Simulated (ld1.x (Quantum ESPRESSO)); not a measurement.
## Pseudopotential generation for iron (Fe): RRKJ, PBE, scalar-relativistic.

iron, norm-conserving RRKJ (Kleinman–Bylander form), made with ld1.x (Quantum ESPRESSO) 7.5 (PBE, scalar-relativistic). Core [Ar], reference 3d7 4s1 4p0. Waves: 4s (bound): rc 1.85 bohr; 4p (bound, empty): rc 3.60 bohr; 3d (bound): rc 1.10 bohr; 4f channel at 0.35 Ry: rc 3.00 bohr. Local part: all-electron potential smoothed inside 2.05 bohr (lloc = -2). Core correction: none. rho0 = 0.005.

Question: Does this generation succeed?

Answer: No. ld1.x (Quantum ESPRESSO) 7.5 stopped with "compute_chi: n is too large": the Bessel-function wave could not be built (negative determinant in compute_phi), and the routine for χ then failed on it.

The run behind this lasted 0.71 s of wall time on one thread (processor not recorded).
